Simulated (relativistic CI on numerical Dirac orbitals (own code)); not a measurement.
# Cubic crystal-field splitting of Md²⁺ by operator equivalents

Problem. Md²⁺ (5f13) sits in a cubic field with the Wybourne parameters B⁴₀ = 1860 and B⁶₀ = 350 cm⁻¹. Find the levels of its ground J multiplet, neglecting the mixing with the other J.

Working.
1. One f hole has the ground level ²F7/2 with g_J = 8/7 and the Stevens factors β = −2/1155 and γ = 4/27027.
2. Stevens form: B₄ = β B⁴₀/8 = -0.4026 and B₆ = γ B⁶₀/16 = 0.00324 cm⁻¹, in H = B₄(O₄⁰ + 5O₄⁴) + B₆(O₆⁰ − 21O₆⁴).
3. For J = 7/2 the eigenvalues are E(Γ6) = 840B₄ − 25200B₆ = -419.8, E(Γ7) = −1080B₄ − 15120B₆ = 385.9 and E(Γ8) = 120B₄ + 20160B₆ = 17.0 cm⁻¹.
4. Order and energies above the lowest: Γ6 0.0, Γ8 436.7, Γ7 805.6 cm⁻¹. A Γ6 ground doublet has the isotropic |g| = 2.667.

Check. Diagonalising spin-orbit coupling (free-ion gap 16062 cm⁻¹, from a Dirac-Coulomb-Breit calculation) and field together in all 14 states gives Γ6 0.0, Γ8 430.0, Γ7 804.9 cm⁻¹, with |g| = 2.667. The other multiplet starts at 16312 cm⁻¹; the differences from the hand values come from J mixing and grow with the ratio of the field to that gap.
